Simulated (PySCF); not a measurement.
## Steps of a relaxation of Yb(CO3)

Yb(CO3) (singlet in the valence; each metal's 4f electrons, 14 of them, lie in its core potential, out of spins and levels). PySCF 2.14.0, RKS PBE0, Yb lcecp-0-SVP with ECP60, O def2-SVP, C def2-SVP; non-relativistic Hamiltonian with scalar-relativistic core potentials where named; density fitting; no spin-orbit coupling. Origin of the start: template. Columns: position (Å) and force (eV/Å). Energies are counted from the last step; some of the 8 steps are shown. Forces carry noise of the integration grid, about 0.01 to 0.03 eV/Å.

Run from Python with OMP_NUM_THREADS=2. Where DIIS fails, smearing, a level shift and second-order steps follow.
It took 21 s on 2 threads of Arm Neoverse V2 (shared host), from the converged density of the start.

```xyz
5
step 0  E = 1.499 eV
Yb    0.0000    0.0000   -0.7589     0.00    0.00    4.44
O     1.1000    0.0000    1.5500     1.21    0.00   -3.06
O    -1.1000    0.0000    1.5500    -1.21    0.00   -3.06
C     0.0000    0.0000    2.2300     0.00    0.00    3.32
O     0.0000    0.0000    3.4800     0.00    0.00   -1.65
```

```xyz
5
step 2  E = 0.091 eV
Yb    0.0000    0.0000   -0.3969     0.00    0.00   -0.42
O     1.1243    0.0000    1.4073    -0.64    0.00    1.34
O    -1.1243    0.0000    1.4073     0.64    0.00    1.34
C     0.0000    0.0000    2.2247     0.00    0.00   -3.36
O     0.0000    0.0000    3.4085     0.00    0.00    1.11
```

```xyz
5
step 5  E = 0.000 eV
Yb    0.0000    0.0000   -0.4038     0.00    0.00   -0.06
O     1.1161    0.0000    1.4323    -0.02    0.00    0.04
O    -1.1161    0.0000    1.4323     0.02    0.00    0.04
C     0.0000    0.0000    2.1917     0.00    0.00    0.14
O     0.0000    0.0000    3.3985     0.00    0.00   -0.15
```

Question: Where does the relaxation end?

Answer: It converges at step 7 in C2v:
```xyz
5
step 7  E = 0
Yb    0.0000    0.0000   -0.4058
O     1.1155    0.0000    1.4331
O    -1.1155    0.0000    1.4331
C     0.0000    0.0000    2.1927
O     0.0000    0.0000    3.3979
```

Question: How did the contacts change?

Answer: 
```json
{"contact": "Yb1–O2 (CO3)", "start (Å)": "2.558", "end (Å)": "2.151"}
```


An lcecp potential fixes the number of 4f electrons, so in runs with it no electron can move into or out of that shell.
